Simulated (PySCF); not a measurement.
Dipole moment (D) of eight compounds of closed-shell metals: PBE beside PBE0, computed with PySCF for isolated molecules in the bases named; differences from unrounded values. The eight are the first of their class met in an unordered collection, after screening for sound electronic states; none was chosen by its value, except that the dipole had to exceed 0.05 D. Each molecule has one DFT geometry for both levels.

```csv
molecule,basis,PBE0
"Mg(Me)(SMe) (C2H6MgS), SMILES [CH3][Mg][S]C",def2-TZVP,1.70
"Al(H)(Cl)(Et) (C₂H₆AlCl), SMILES [AlH]([CH2]C)[Cl]",def2-TZVP,1.93
"AlF₂H₃OSi, SMILES [F][Al]([F])[O][SiH3]",def2-TZVP,1.44
"AlAsFH₃O, SMILES [OH][Al]([F])[AsH2]",def2-TZVP,0.71
"Ga(F)2(OH)(SH2) (F₂GaH₃OS), SMILES S.[OH][Ga]([F])[F] (of its parts, which are bonded in the computed structure), neutral, multiplicity 1",def2-TZVP,3.91
"Ga(H)2(Me)(OH2) (CH₇GaO), SMILES O.[GaH2][CH3] (of its parts, which are bonded in the computed structure), neutral, multiplicity 1",def2-TZVPD,3.47
"Ga(H)(Br)(OMe) (CH₄BrGaO), SMILES C[O][GaH][Br]",def2-TZVP,0.69
"Al(F)(Br)(vinyl) (C2H3AlBrF), SMILES C=[CH][Al]([F])[Br]",def2-TZVP,2.39
```

Estimate the PBE values and say how PBE differs from PBE0 over the set. (Estimate from the structure and the level; the computed values follow.)


```json
[
 {"molecule": "Mg(Me)(SMe) (C2H6MgS), SMILES [CH3][Mg][S]C", "PBE": "1.64", "difference": "-0.06"},
 {"molecule": "Al(H)(Cl)(Et) (C₂H₆AlCl), SMILES [AlH]([CH2]C)[Cl]", "PBE": "1.88", "difference": "-0.06"},
 {"molecule": "AlF₂H₃OSi, SMILES [F][Al]([F])[O][SiH3]", "PBE": "1.34", "difference": "-0.10"},
 {"molecule": "AlAsFH₃O, SMILES [OH][Al]([F])[AsH2]", "PBE": "0.69", "difference": "-0.02"},
 {"molecule": "Ga(F)2(OH)(SH2) (F₂GaH₃OS), SMILES S.[OH][Ga]([F])[F] (of its parts, which are bonded in the computed structure), neutral, multiplicity 1", "PBE": "3.84", "difference": "-0.07"},
 {"molecule": "Ga(H)2(Me)(OH2) (CH₇GaO), SMILES O.[GaH2][CH3] (of its parts, which are bonded in the computed structure), neutral, multiplicity 1", "PBE": "3.43", "difference": "-0.04"},
 {"molecule": "Ga(H)(Br)(OMe) (CH₄BrGaO), SMILES C[O][GaH][Br]", "PBE": "0.72", "difference": "0.04"},
 {"molecule": "Al(F)(Br)(vinyl) (C2H3AlBrF), SMILES C=[CH][Al]([F])[Br]", "PBE": "2.31", "difference": "-0.08"}
]
```
PBE lies below PBE0 in 7 and above it in 1 of the eight; the mean signed difference is -0.05 and the largest -0.10 D.
